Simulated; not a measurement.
Results of a calculation; reference values are marked as such.
Er VII, configuration [Kr] 4d10 4f10 5s2 5p4. Level of theory: scalar-relativistic Kohn-Sham, LDA (Slater exchange, Perdew-Wang correlation), spin-polarised, spherical densities, point nucleus; open shells are filled with parallel spins first (spin-orbit coupling, left out, can overturn this in heavy ions) (a radial shooting solver on a logarithmic mesh with Libxc functionals).

Normalised radial functions P(r) = r R(r), r in bohr:

r           5p up  5p down  4f down
0.002541   0.0065   0.0064   0.0000
0.003336   0.0103   0.0101   0.0000
0.004378   0.0161   0.0160   0.0000
0.005793   0.0256   0.0253   0.0000
0.007604   0.0395   0.0390   0.0000
0.009981   0.0600   0.0593   0.0000
0.01321    0.0900   0.0889   0.0001
0.01733    0.1289   0.1273   0.0004
0.02275    0.1757   0.1736   0.0010
0.0301     0.2245   0.2218   0.0026
0.03951    0.2555   0.2524   0.0066
0.05186    0.2431   0.2402   0.0161
0.06862    0.1533   0.1514   0.0384
0.09007   -0.0194  -0.0193   0.0840
0.1182    -0.2316  -0.2289   0.1710
0.1564    -0.3657  -0.3613   0.3244
0.2053    -0.2694  -0.2659   0.5446
0.2717     0.0868   0.0862   0.8199
0.3566     0.4611   0.4559   1.0633
0.4681     0.5125   0.5068   1.1893
0.6193     0.0778   0.0780   1.1402
0.8129    -0.5626  -0.5549   0.9434
1.067     -0.9870  -0.9768   0.6721
1.412     -0.9529  -0.9514   0.3965
1.853     -0.5945  -0.6049   0.1898
2.432     -0.2349  -0.2468   0.0667
3.218     -0.0509  -0.0560   0.0145
4.224     -0.0057  -0.0067   0.0018

5p up: eigenvalue -104.81 eV, 3 radial nodes at r = 0.0878, 0.257, 0.641 bohr, <r> = 1.32 bohr, 90 % of the charge inside 1.89 bohr. 5p down: eigenvalue -101.47 eV, 3 radial nodes at r = 0.0878, 0.256, 0.641 bohr, <r> = 1.33 bohr, 90 % of the charge inside 1.91 bohr. 4f down: eigenvalue -89.325 eV, 0 radial nodes, <r> = 0.710 bohr, 90 % of the charge inside 1.18 bohr.

The calculation behind this needed 0.23 s of wall time on one thread (processor not recorded).
